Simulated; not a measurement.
Problem. Excited configurations of Fr III: one electron is placed in a higher orbital outside [Hg] 6p4. The ground configuration is [Hg] 6p5. All-electron calculation, scalar-relativistic Kohn-Sham, PBEsol, spin-unpolarised, spherical densities, point nucleus. Program: a radial shooting solver on a logarithmic mesh with Libxc functionals. Excitation = E - E(ground); binding = E(ion) - E, where the ion is the core of charge +3; n* = 3/sqrt(2 binding) in atomic units, and the quantum defect is n - n*.

| outer orbital | excitation (eV) | binding (eV) | n* | quantum defect | eigenvalue (eV) | <r> (bohr) |
|---|---|---|---|---|---|---|
| 5f | 19.899 | 11.914 | 3.206 | 1.794 | -7.804 | 2.706 |
| 6d | 16.060 | 15.753 | 2.788 | 3.212 | -12.383 | 3.194 |
| 7s | 15.455 | 16.358 | 2.736 | 4.264 | -13.798 | 3.912 |
| 7p | 19.463 | 12.350 | 3.149 | 3.851 | -10.418 | 4.863 |
| 7d | 23.564 | 8.250 | 3.853 | 3.147 | -6.913 | 6.760 |
| 7f | 27.109 | 4.704 | 5.102 | 1.898 | -3.920 | 11.35 |

Estimate the row for 6f.

Solution. excitation (eV) 24.787; binding (eV) 7.026; n* 4.175; quantum defect 1.825; eigenvalue (eV) -5.697; <r> (bohr) 6.851. The Delta-SCF ionisation energy is 31.813 eV (NIST Atomic Spectra Database: 34 eV, semi-empirical). Self-interaction in the functional shifts the binding energies and quantum defects, so they are the method's values and not measured ones. Spin polarisation and multiplet splitting are left out, so open shells lie too high by an amount that depends on their filling. Spin-orbit splitting is averaged out at the scalar-relativistic level.

Beside tabulated values, note that spin-unpolarised runs miss the spin-polarisation part of the exchange energy of open shells, and scalar-relativistic runs lack spin-orbit coupling.

Run times: 9 timed runs behind this took 0.17 to 0.21 s of wall time each (median 0.19 s), on one thread of Intel Xeon Platinum 8375C. The hosts were shared with other jobs, which can slow a run.
